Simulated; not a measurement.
`CC#CC(F)(F)F` + H–F → `FC(F)(F)F` + `C#CC`  (substitution at a C–C bond)

Computed with an electronic-structure code on PBE0-D4/def2-TZVP structures; ΔE is electronic, products minus reactants. CBS: MP2 limit from def2 TZ/QZ plus the TZ coupled-cluster correction, frozen cores. This one scheme is used for every species. Functionals use def2-TZVPP.

| level | ΔE (eV) |
| --- | --- |
| PBE0-D4 | -0.07 |
| ωB97X-V | -0.14 |
| B2PLYP | -0.07 |
| r2SCAN0 | -0.16 |

(1) What does CCSD(T)/CBS give? (Best estimate.)

Largest T1 diagnostic among the species: 0.012.

Answers

(1) The program gave: -0.02 eV. The listed levels differ from it by -0.05, -0.12, -0.05, -0.14 eV.

From r2SCAN to r2SCAN0 (25 % exact exchange), in def2-TZVPP and without D4, ΔE moves by −0.03 eV. At CCSD(T), def2-SVP lies −0.27 eV from the extrapolated value and def2-TZVPP −0.05 eV.

CCSD(T)/CBS has its own doubt, a few kJ/mol and more with outer-core shells, so smaller differences from it don't rank the levels.

Wall times of runs on species here: PBE0-D4/def2-TZVP vibrational analysis (4 runs), 1.2 s to 2.6 min each. They ran on 2 to 4 threads of Arm Neoverse V1 or Arm Neoverse V2 (where recorded). Some shared hosts; development build.
